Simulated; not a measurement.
Someone proposes this structure and relaxes it. [ZnH2]+ (intended: bonds Zn1–H2, Zn1–H3), all coordinates scaled by 1.25.

```xyz
3

Zn     0.0000     0.0000     0.0000
H      0.3080    -1.8475     0.0996
H     -0.3080     1.8475    -0.0996
```
Charge +1, spin multiplicity 2.

Method: frozen-core CCSD(T)/def2-TZVP, unrestricted as run.

After 4 energy evaluations the energy has fallen by 23.66 kJ/mol and the intended bonds are there. Against the start: Newly counted as bonds: Zn1–H2 (1.88 → 1.67 Å), Zn1–H3 (1.88 → 1.67 Å). The end point (D∞h): saddle of order 2, 129i, 129i cm⁻¹. The lowest imaginary mode moves mainly H2, H3. The symmetry of the start probably held the run here.
Followed downhill from there, the structure relaxes by a further 0.42 kJ/mol and now the bonds are those of the previous point (now against before: sorted bond angles differing by up to 28°). The end point (C2v): minimum.

Final geometry:
```xyz
3

Zn    -0.0012     0.0072     0.1370
H      0.2667    -1.5998    -0.1796
H     -0.2621     1.5720    -0.3506
```

<S²> of the reference determinant is 0.91 against 0.75 for a pure state. Frozen core orbitals: 5, fewer than the noble-gas cores hold. The multiplicity was held at 2; other spin states were not compared, and one may lie lower. Bonds are judged by distance (1.2 times the sum of covalent radii, 1.32 for bridging hydrogen, 1.5 where pieces are held stiffly; atoms across a flat four-ring of two O, N, S or halogen bridges, and doubly bridged s-block atoms, are not joined).

The first relaxation and Hessian took very roughly 4 core-minutes.
